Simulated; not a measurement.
```yaml
crystal:
  periodic: [false, false, false]
  atoms:
    - {symbol: Ni, position_ang: [0.035670, -0.035824, -0.001725]}
    - {symbol: O, position_ang: [1.901868, -0.148476, -0.007052]}
    - {symbol: C, position_ang: [2.751536, 0.816037, -0.008334]}
    - {symbol: C, position_ang: [4.198542, 0.378032, -0.013576]}
    - {symbol: C, position_ang: [2.418839, 2.181372, -0.005224]}
    - {symbol: C, position_ang: [1.078887, 2.633757, -0.000812]}
    - {symbol: C, position_ang: [0.793016, 4.119987, 0.002157]}
    - {symbol: N, position_ang: [0.043292, 1.799411, 0.000347]}
    - {symbol: H, position_ang: [4.899670, 1.232913, -0.015483]}
    - {symbol: H, position_ang: [4.397568, -0.256380, 0.874485]}
    - {symbol: H, position_ang: [4.391374, -0.255311, -0.903753]}
    - {symbol: H, position_ang: [3.225246, 2.925665, -0.006233]}
    - {symbol: H, position_ang: [1.723833, 4.715661, 0.008028]}
    - {symbol: H, position_ang: [0.196375, 4.404056, 0.894585]}
    - {symbol: H, position_ang: [0.204711, 4.409007, -0.894248]}
    - {symbol: H, position_ang: [-0.860643, 2.289086, 0.003988]}
    - {symbol: O, position_ang: [0.139082, -1.902576, -0.000246]}
    - {symbol: C, position_ang: [-0.829635, -2.747451, 0.000707]}
    - {symbol: C, position_ang: [-0.398832, -4.196619, 0.008258]}
    - {symbol: C, position_ang: [-2.193305, -2.407984, 0.001764]}
    - {symbol: C, position_ang: [-2.639048, -1.065797, 0.001965]}
    - {symbol: C, position_ang: [-4.123845, -0.772601, 0.005029]}
    - {symbol: N, position_ang: [-1.799584, -0.034350, -0.000047]}
    - {symbol: H, position_ang: [-1.256950, -4.893503, -0.011836]}
    - {symbol: H, position_ang: [0.254525, -4.393718, -0.866185]}
    - {symbol: H, position_ang: [0.213237, -4.397665, 0.911610]}
    - {symbol: H, position_ang: [-2.941585, -3.210695, 0.002892]}
    - {symbol: H, position_ang: [-4.724082, -1.700082, -0.023114]}
    - {symbol: H, position_ang: [-4.405086, -0.152857, -0.872365]}
    - {symbol: H, position_ang: [-4.409881, -0.205096, 0.915744]}
    - {symbol: H, position_ang: [-2.284785, 0.872000, -0.001296]}
basis:
  gaussian: {orbitals: def2-SVP}
total_charge: -1
magnetization: {spin_polarized: true, initial_magnetization: 1}
hamiltonian: {xc: {name: B97}}
scf: {lower_state_search: full}
output: {forces: true}
```

```sh
$ dft run in.yaml --threads 2 --pin off --events-out ev --progress --plain --max-ram 32768MiB --backend cuda --devices 0, --max-vram 18GiB
```

It prints (some lines left out):

```
Functional definition: B97
3179 factors; integrals over basis functions are off by at most 1.4e-3 eV
mean field evaluation 1: about -58703.9325 eV, gradient 6.6e1 eV
mean field evaluation 2: about -58704.6737 eV, gradient 6.6e1 eV
mean field evaluation 4: about -58676.4265 eV, gradient 1.2e2 eV
mean field evaluation 8: about -58723.8010 eV, gradient 9.5e0 eV
mean field evaluation 16: about -58724.1770 eV, gradient 3.9e-1 eV
mean field evaluation 32: about -58724.1795 eV, gradient 1.2e-4 eV
mean field evaluation 64: about -58610.3005 eV, gradient 1.6e2 eV
mean field evaluation 96: about -58669.6860 eV, gradient 8.7e1 eV
mean field evaluation 128: about -58723.9553 eV, gradient 1.9e-1 eV
mean field evaluation 160: about -58724.0306 eV, gradient 6.6e0 eV
mean field evaluation 192: about -58719.7903 eV, gradient 1.0e1 eV
mean field evaluation 224: about -58724.1600 eV, gradient 9.2e-1 eV
mean field -58724.17950736 eV, -2158.0737922170 hartree, gradient 5.3e-5 eV, S^2 0.864576; 13 other end points of the search recorded, 0 dependent functions left out
reference -58724.17955322 eV, -2158.0737939023 hartree; 68, 67 occupied and 239, 240 virtual orbitals, 3179 factors
Total energy: -58724.17955322 eV, -2158.0737939023 hartree
Atom 0 at     0.035670    -0.035824    -0.001725 Å, force    -0.053043     0.053237     0.001240 eV/Å
Atom 1 at     1.901868    -0.148476    -0.007052 Å, force     2.534919     0.708823    -0.007074 eV/Å
Atom 2 at     2.751536     0.816037    -0.008334 Å, force    -0.830120    -0.969922    -0.000006 eV/Å
Atom 3 at     4.198542     0.378032    -0.013576 Å, force     0.413799     0.015155    -0.000516 eV/Å
Atom 4 at     2.418839     2.181372    -0.005224 Å, force     0.372093     0.066113    -0.001548 eV/Å
Atom 5 at     1.078887     2.633757    -0.000812 Å, force    -0.905060    -0.006409     0.005617 eV/Å
Atom 6 at     0.793016     4.119987     0.002157 Å, force     0.113564     0.351650    -0.000920 eV/Å
Atom 7 at     0.043292     1.799411     0.000347 Å, force     0.418718     1.856073     0.001008 eV/Å
Atom 8 at     4.899670     1.232913    -0.015483 Å, force     0.046598    -0.100813    -0.000085 eV/Å
Atom 9 at     4.397568    -0.256380     0.874485 Å, force     0.000258     0.080834    -0.114389 eV/Å
Atom 10 at     4.391374    -0.255311    -0.903753 Å, force     0.000743     0.081030     0.114496 eV/Å
Atom 11 at     3.225246     2.925665    -0.006233 Å, force    -0.075867    -0.059845     0.000021 eV/Å
Atom 12 at     1.723833     4.715661     0.008028 Å, force    -0.090329     0.047595    -0.000566 eV/Å
Atom 13 at     0.196375     4.404056     0.894585 Å, force     0.060016     0.005177    -0.113957 eV/Å
Atom 14 at     0.204711     4.409007    -0.894248 Å, force     0.058186     0.006520     0.114055 eV/Å
Atom 15 at    -0.860643     2.289086     0.003988 Å, force     0.247288     0.218120    -0.000386 eV/Å
Atom 16 at     0.139082    -1.902576    -0.000246 Å, force    -0.721543    -2.531434    -0.003043 eV/Å
Atom 17 at    -0.829635    -2.747451     0.000707 Å, force     0.974228     0.825302     0.020384 eV/Å
Atom 18 at    -0.398832    -4.196619     0.008258 Å, force    -0.017335    -0.413671    -0.002624 eV/Å
Atom 19 at    -2.193305    -2.407984     0.001764 Å, force    -0.067987    -0.371747    -0.003843 eV/Å
Atom 20 at    -2.639048    -1.065797     0.001965 Å, force     0.011050     0.905228    -0.022712 eV/Å
Atom 21 at    -4.123845    -0.772601     0.005029 Å, force    -0.352369    -0.111918     0.010687 eV/Å
Atom 22 at    -1.799584    -0.034350    -0.000047 Å, force    -1.858118    -0.409580     0.004290 eV/Å
Atom 23 at    -1.256950    -4.893503    -0.011836 Å, force     0.100633    -0.047059     0.002334 eV/Å
Atom 24 at     0.254525    -4.393718    -0.866185 Å, force    -0.084658    -0.001359     0.111729 eV/Å
Atom 25 at     0.213237    -4.397665     0.911610 Å, force    -0.077188     0.001224    -0.117168 eV/Å
Atom 26 at    -2.941585    -3.210695     0.002892 Å, force     0.060218     0.075574    -0.000348 eV/Å
Atom 27 at    -4.724082    -1.700082    -0.023114 Å, force    -0.047061     0.090561     0.003327 eV/Å
Atom 28 at    -4.405086    -0.152857    -0.872365 Å, force    -0.000887    -0.064433     0.113019 eV/Å
Atom 29 at    -4.409881    -0.205096     0.915744 Å, force    -0.011481    -0.053777    -0.114901 eV/Å
Atom 30 at    -2.284785     0.872000    -0.001296 Å, force    -0.219262    -0.246248     0.001877 eV/Å
Dipole moment:    -0.448057     0.450201     0.003354 e Å
```

Run time 77 s (2 threads of AMD EPYC 7R13 on a shared host and a share (18 GiB) of an NVIDIA H100 80GB HBM3), peak host memory 1.5 GiB.

The highest occupied level of an anion often lies above zero with these methods, and sets without diffuse functions describe the outer electron poorly.

The dipole of an ion depends on the origin.
